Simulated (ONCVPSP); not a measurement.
## Pseudopotential generation for Cr (Z = 24): ONCV, LDA (Perdew-Wang 92), scalar-relativistic.

The input file (ONCVPSP 4.0.1):

```
# ATOM AND REFERENCE CONFIGURATION
# atsym  z   nc   nv     iexc    psfile
  Cr 24.00    3    5  -001012      upf
#
#   n    l    f
    1    0    2.00
    2    0    2.00
    2    1    6.00
    3    0    2.00
    3    1    6.00
    3    2    5.00
    4    0    0.50
    4    1    0.50
#
# PSEUDOPOTENTIAL AND OPTIMIZATION
# lmax
    2
#
#   l,   rc,      ep,       ncon, nbas, qcut
    0    1.45    0.00    5    8    6.40
    1    1.45    0.00    3    6    8.40
    2    1.05    0.00    4    7    9.80
#
# LOCAL POTENTIAL
# lloc, lpopt,  rc(5),   dvloc0
    4    4    0.80    6.00
#
# VANDERBILT-KLEINMAN-BYLANDER PROJECTORs
# l, nproj, debl
    0    2    2.70
    1    2    0.90
    2    2    3.70
#
# MODEL CORE CHARGE
# icmod, fcfact, rcfact
    1    0.15    0.00
#
# LOG DERIVATIVE ANALYSIS
# epsh1, epsh2, depsh
   -4.00    5.00    0.02
#
# OUTPUT GRID
# rlmax, drl
    6.00    0.01
#
# TEST CONFIGURATIONS
# ncnf
    4
# nvcnf
#   n    l    f
    5
    3    0    2.00
    3    1    6.00
    3    2    5.00
    4    0    1.00
    4    1    0.00
#
    5
    3    0    2.00
    3    1    6.00
    3    2    5.00
    4    0    0.00
    4    1    0.00
#
    5
    3    0    2.00
    3    1    6.00
    3    2    4.00
    4    0    0.00
    4    1    0.00
#
    5
    3    0    2.00
    3    1    6.00
    3    2    3.00
    4    0    0.00
    4    1    0.00
#
```

Command:

```bash
oncvpsp.x < Cr.dat > Cr.out
```

Resulting log (shortened: citation, most of the input echo, consistency checks and plot data are left out):

```
ONCVPSP  (Optimized Norm-Conservinng Vanderbilt PSeudopotential)
scalar-relativistic version 4.0.1

#   n    l    f        energy (Ha)
    1    0    2.00    -2.1562430E+02
    2    0    2.00    -2.4479963E+01
    2    1    6.00    -2.0615206E+01
    3    0    2.00    -2.7300808E+00
    3    1    6.00    -1.6935930E+00
    3    2    5.00    -1.4108575E-01
    4    0    0.50    -1.7285361E-01
    4    1    0.50    -5.5333348E-02

Reference configufation results
  iterations    34
  all-electron total energy (Ha)   -1.04842335D+03

Begin loop to  construct optimized pseudo wave functions
and semi-local pseudopoentials for all angular momenta

Calculating optimized projector #   1

 for l=   0

    Fraction of norm inside rc  0.929480
    Optimizing pswf for qcut=   6.41 a_B^-1,  ecut=  20.56 Ha
    Residual kinetic energy error=  2.12D-03 Ha

    Energy error per electron        Cutoff
         Ha          eV             Ha
         0.01000     0.27211       14.51
         0.00100     0.02721       35.43
         0.00010     0.00272       75.18
         0.00001     0.00027       86.52

Calculating optimized projector #   2

 for l=   0

    Fraction of norm inside rc  0.035772
    Optimizing pswf for qcut=   6.41 a_B^-1,  ecut=  20.56 Ha
    Residual kinetic energy error=  4.57D-04 Ha

    Energy error per electron        Cutoff
         Ha          eV             Ha
         0.01000     0.27211        5.40
         0.00100     0.02721       17.74
         0.00010     0.00272       38.17
         0.00001     0.00027       81.54

Calculating optimized projector #   1

 for l=   1

    Fraction of norm inside rc  0.883642
    Optimizing pswf for qcut=   8.41 a_B^-1,  ecut=  35.33 Ha
    Residual kinetic energy error=  2.06D-06 Ha

    Energy error per electron        Cutoff
         Ha          eV             Ha
         0.01000     0.27211       19.56
         0.00100     0.02721       25.11
         0.00010     0.00272       29.25
         0.00001     0.00027       32.96

Calculating optimized projector #   2

 for l=   1

    Fraction of norm inside rc  0.014351
    Optimizing pswf for qcut=   8.41 a_B^-1,  ecut=  35.33 Ha
    Residual kinetic energy error=  1.29D-07 Ha

    Energy error per electron        Cutoff
         Ha          eV             Ha
         0.01000     0.27211       10.75
         0.00100     0.02721       17.69
         0.00010     0.00272       23.56
         0.00001     0.00027       28.42

   Wellstate for l =  2  n =  5
     eigenvalue =   3.5589
     asymptotic potential =   4.0589
     half-point radius =  2.6182

Calculating optimized projector #   1

 for l=   2

    Fraction of norm inside rc  0.400269
    Optimizing pswf for qcut=   9.80 a_B^-1,  ecut=  47.99 Ha
    Residual kinetic energy error=  8.31D-03 Ha

    Energy error per electron        Cutoff
         Ha          eV             Ha
         0.01000     0.27211       46.80
         0.00100     0.02721      132.13
         0.00010     0.00272      160.80
         0.00001     0.00027      223.58

Calculating optimized projector #   2

 for l=   2

    Fraction of norm inside rc  0.074908
    Optimizing pswf for qcut=   9.80 a_B^-1,  ecut=  47.99 Ha
    Residual kinetic energy error=  1.44D-02 Ha

    Energy error per electron        Cutoff
         Ha          eV             Ha
         0.01000     0.27211       50.31
         0.00100     0.02721       92.29
         0.00010     0.00272      168.33
         0.00001     0.00027      194.86

Construct Vanderbilt / Kleinmman-Bylander projectors

B matrix Hermiticity error, ll=   0
   1   2    1.9029E-04

  Orthonormal projector coefficients  8.9389E+00  2.9093E+00

B matrix Hermiticity error, ll=   1
   1   2    7.1029E-05

  Orthonormal projector coefficients  1.9789E+00  1.2412E+00

B matrix Hermiticity error, ll=   2
   1   2   -3.0877E-04

  Orthonormal projector coefficients -1.3890E+01 -5.2372E+00

Model core correction analysis
  based on d2Exc/dn_idn_j

d2excae - all-electron derivatives

   -3.878429D-02   -3.560659D-02   -2.219437D-02   -1.434770D-03
   -6.247423D-04
   -3.560679D-02   -3.337567D-02   -2.103877D-02   -1.308280D-03
   -5.699336D-04
   -2.219485D-02   -2.103911D-02   -1.454661D-02   -8.451533D-04
   -3.414472D-04
   -1.434818D-03   -1.308315D-03   -8.451641D-04   -7.598693D-05
   -2.836432D-05
   -6.247647D-04   -5.699494D-04   -3.414507D-04   -2.836432D-05
   -1.259693D-05

d2excps - pseudofunction derivatives with no core correction

   -4.463767D-02   -3.876389D-02   -2.501411D-02   -1.904245D-03
   -7.514060D-04
   -3.876436D-02   -3.647099D-02   -2.412550D-02   -1.494017D-03
   -6.595028D-04
   -2.501472D-02   -2.412592D-02   -1.640484D-02   -9.772494D-04
   -4.203387D-04
   -1.904418D-03   -1.494063D-03   -9.772641D-04   -1.096622D-04
   -3.564463D-05
   -7.514460D-04   -6.595240D-04   -4.203445D-04   -3.564464D-05
   -1.528613D-05

rms 2nd derivative error    2.027812E-03

Polynomial model core charge

d2excps - pseudofunction derivatives with core correction

   -3.650103D-02   -3.457599D-02   -2.281408D-02   -1.368496D-03
   -6.224669D-04
   -3.457599D-02   -3.378892D-02   -2.258239D-02   -1.230112D-03
   -5.791225D-04
   -2.281442D-02   -2.258273D-02   -1.547833D-02   -8.419471D-04
   -3.747264D-04
   -1.368528D-03   -1.230142D-03   -8.419585D-04   -7.403289D-05
   -2.743385D-05
   -6.224837D-04   -5.791381D-04   -3.747308D-04   -2.743385D-05
   -1.285276D-05

rms 2nd derivative error    7.465572E-04

Pseudoatom total energy  -86.862031

Diagnostic tests using Vanderbilt-Kleinman-Bylander pseudopotentials
  1 or more projectors used as specified by nproj input data

   l    rcore       rmatch      e in        delta e   norm test  slope test

   0   1.4500896   1.4941174  -2.7300808   0.0000017   1.0001445   1.0001380
   0   1.4500896   1.4941174  -0.1728536   0.0000033   1.0000380   1.0000318

   1   1.4500896   1.4941174  -1.6935930  -0.0000081   1.0001129   1.0001202
   1   1.4500896   1.4941174  -0.0553333   0.0000020   1.0000726   1.0000502

   2   1.0560922   1.0881575  -0.1410858   0.0000132   1.0000763   1.0000588
   2   1.0560922   1.0881575   3.5589142   0.0000137   1.0003540   1.0003540

 Testing for bound ghosts
   n   l    E NL Schr. Eq   E Basis Diag.   E Cutoff

   1   0       -2.730079       -2.730065    125.47
   2   0       -0.172850       -0.040317    125.47

   2   1       -1.693601       -1.693405     73.94
   3   1       -0.055331        0.197761     73.94

   3   2       -0.141073       -0.090218    230.66

 Testing for highly-localized positive-energy ghosts
       l    <radius>/rc     E Basis Diag.   E Cutoff

Test configuration 0

   n   l     f        eae           eps        diff
   1   0  2.0000 -215.62430136
   2   0  2.0000  -24.47996269
   2   1  6.0000  -20.61520603
   3   0  2.0000   -2.73008083   -2.73007917    1.66D-06
   3   1  6.0000   -1.69359304   -1.69360111   -8.08D-06
   3   2  5.0000   -0.14108575   -0.14107259    1.32D-05
   4   0  0.5000   -0.17285361   -0.17285031    3.31D-06
   4   1  0.5000   -0.05533335   -0.05533131    2.04D-06

    Total energies and differences
      AE_ref= -1.04842335D+03  AE_tst= -1.04842335D+03  dif=  0.00D+00
      PS_ref= -8.68620314D+01  PS_tst= -8.68620314D+01  dif=  1.28D-13
      PSP excitation error= -1.28D-13

Test configuration 1

   n   l     f        eae           eps        diff
   1   0  2.0000 -215.59744222
   2   0  2.0000  -24.45533960
   2   1  6.0000  -20.59041832
   3   0  2.0000   -2.70327965   -2.70327120    8.45D-06
   3   1  6.0000   -1.66653405   -1.66656994   -3.59D-05
   3   2  5.0000   -0.11498418   -0.11496673    1.75D-05
   4   0  1.0000   -0.15403243   -0.15404230   -9.87D-06

    Total energies and differences
      AE_ref= -1.04842335D+03  AE_tst= -1.04848122D+03  dif= -5.79D-02
      PS_ref= -8.68620314D+01  PS_tst= -8.69199045D+01  dif= -5.79D-02
      PSP excitation error=  2.47D-06

Test configuration 2

   n   l     f        eae           eps        diff
   1   0  2.0000 -215.85898812
   2   0  2.0000  -24.70715512
   2   1  6.0000  -20.84311715
   3   0  2.0000   -2.96327971   -2.96309005    1.90D-04
   3   1  6.0000   -1.92781864   -1.92766412    1.55D-04
   3   2  5.0000   -0.37339174   -0.37340242   -1.07D-05

    Total energies and differences
      AE_ref= -1.04842335D+03  AE_tst= -1.04821909D+03  dif=  2.04D-01
      PS_ref= -8.68620314D+01  PS_tst= -8.66577670D+01  dif=  2.04D-01
      PSP excitation error=  3.72D-06

Test configuration 3

   n   l     f        eae           eps        diff
   1   0  2.0000 -216.38447979
   2   0  2.0000  -25.24789720
   2   1  6.0000  -21.38224049
   3   0  2.0000   -3.48344412   -3.48393315   -4.89D-04
   3   1  6.0000   -2.44173179   -2.44191186   -1.80D-04
   3   2  4.0000   -0.85052338   -0.85037241    1.51D-04

    Total energies and differences
      AE_ref= -1.04842335D+03  AE_tst= -1.04761848D+03  dif=  8.05D-01
      PS_ref= -8.68620314D+01  PS_tst= -8.60571851D+01  dif=  8.05D-01
      PSP excitation error=  2.72D-05

Test configuration 4

psatom: WARNING lschvkbb convergence error n,l,iter=   3   2   3
ea(ii),et,emin,emax -1.410726E-01 -1.551798E-01 -1.551798E-01 -1.551798E-01
run_config: WARNING for fully non-local PS atom, stg. 1
 WARNING no output for configuration 5
```

The run took about 3.6 s on one core of a shared server CPU.
